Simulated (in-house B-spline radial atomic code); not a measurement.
Settings and results of a run for Mt V (Mt4+). Method: scalar-relativistic (X2C) LC-wPBE, spin-polarised, spherical fractional occupations, Fermi nucleus of rms radius 6.01962 fm. Calculated with a B-spline radial code for spherical atoms.

Command:
```bash
python run_scf.py task.json out
```
Settings (nuclear radius in fm, mass in u):
```
Z                109
configuration    [Rn] 5f14 6d5
hamiltonian      x2c
method           lc_wpbe
spin_polarised   True
nucleus          fermi
rms_radius       6.01962
atomic_mass      277.15353
speed_of_light   137.035999084
```

Output (hartree, bohr):
```
 radial grid: 72 intervals, B-splines of order 8, outer radius 40.8511 bohr

 iter        energy (Eh)    residual
    1      -43673.964824    2.84e+00
    2      -43681.714734    3.02e-01
    3      -43682.436603    1.21e-01
    4      -43682.505480    4.75e-02
    5      -43682.513560    1.20e-02
    6      -43682.514515    1.42e-03
    7      -43682.514527    8.91e-05
    8      -43682.514527    5.32e-05
    9      -43682.514527    3.34e-06
   10      -43682.514527    2.02e-07

 total energy                    -43682.51453
 kinetic                           60584.7809
 electron-nucleus                -119245.8366
 Hartree                           15657.0836
 exact exchange                      -23.2308
 exchange-correlation               -655.3116

 orbital      occ     eigenvalue          <r>       <r^2>       <1/r>       r_max
 1s up      1.000     -6521.1870   0.00928733 0.000130401     215.422    0.004517
 1s down    1.000     -6521.1876   0.00928733   0.0001304     215.422    0.004517
 2s up      1.000     -1309.8659    0.0421087  0.00218226     53.5057     0.03591
 2s down    1.000     -1309.8590    0.0421086  0.00218225      53.506     0.03591
 2p up      3.000     -1019.5372    0.0418811   0.0021788     31.5615     0.03184
 2p down    3.000     -1019.5310     0.041881  0.00217879     31.5617     0.03184
 3s up      1.000      -349.5796      0.11197   0.0145391     18.0388      0.1044
 3s down    1.000      -349.5776      0.11197    0.014539     18.0387      0.1044
 3p up      3.000      -271.5413     0.119821   0.0168076     12.3618      0.1109
 3p down    3.000      -271.5392     0.119821   0.0168075     12.3618      0.1109
 3d up      5.000      -215.0207     0.111846   0.0146191     10.7103     0.09234
 3d down    5.000      -215.0161     0.111846   0.0146192     10.7102     0.09234
 4s up      1.000       -99.4161     0.240682    0.065638      7.4456      0.2318
 4s down    1.000       -99.4109     0.240685   0.0656389     7.44535      0.2318
 4p up      3.000       -73.9767     0.265898   0.0804987     5.54132      0.2549
 4p down    3.000       -73.9722     0.265896   0.0804962     5.54123      0.2549
 4d up      5.000       -52.7838     0.277008   0.0882641     4.81896      0.2595
 4d down    5.000       -52.7782     0.277001   0.0882585     4.81899      0.2595
 5s up      1.000       -26.2410     0.479522    0.257407     3.33839      0.4642
 5s down    1.000       -26.2277     0.479574    0.257468     3.33815      0.4642
 5p up      3.000       -17.8042     0.547345    0.336471     2.58565       0.524
 5p down    3.000       -17.7933     0.547437    0.336556     2.58491      0.5241
 4f up      7.000       -33.6444     0.264279   0.0806213     4.43539      0.2192
 4f down    7.000       -33.6391     0.264266   0.0806119     4.43554      0.2192
 5d up      5.000       -10.2870     0.626295    0.444773      2.1509      0.5821
 5d down    5.000       -10.2773     0.626066     0.44427      2.1509      0.5823
 6s up      1.000        -5.9271      1.00646     1.12947     1.41399      0.9371
 6s down    1.000        -5.8694     0.998143      1.1104     1.42928      0.9333
 6p up      3.000        -3.7438      1.24328     1.72882     1.05942       1.129
 6p down    3.000        -3.6089      1.22474     1.67789     1.08013       1.117
 5f up      7.000        -3.6469     0.777869    0.709101     1.67611      0.6554
 5f down    7.000        -3.6206     0.770381     0.69301     1.68804      0.6548
 6d up      5.000        -1.9136      1.69011      3.2211     0.75219       1.474

 Slater integrals (Eh)
   F0(6p up,6p up)               0.723201
   F2(6p up,6p up)               0.397357
   F0(6p up,6p down)             0.728508
   F2(6p up,6p down)             0.399929
   F0(6p up,6d up)               0.601764
   F2(6p up,6d up)               0.301594
   G1(6p up,6d up)               0.339016
   G3(6p up,6d up)               0.215047
   F0(6p down,6p down)           0.733967
   F2(6p down,6p down)           0.402725
   F0(6p down,6d up)             0.604407
   F2(6p down,6d up)             0.300266
   F0(6d up,6d up)               0.533046
   F2(6d up,6d up)               0.290153
   F4(6d up,6d up)               0.196716
```

Time taken, with all properties: 5.2 s on 1 thread of Arm Neoverse V2 (shared host).

One-electron X2C: radii and densities carry no picture-change correction, so inner-shell <1/r> comes out high (for 1s by about 2 % at Z = 33, 5 % at 54, 10 % at 75, 30 % at 118) and <r> low.
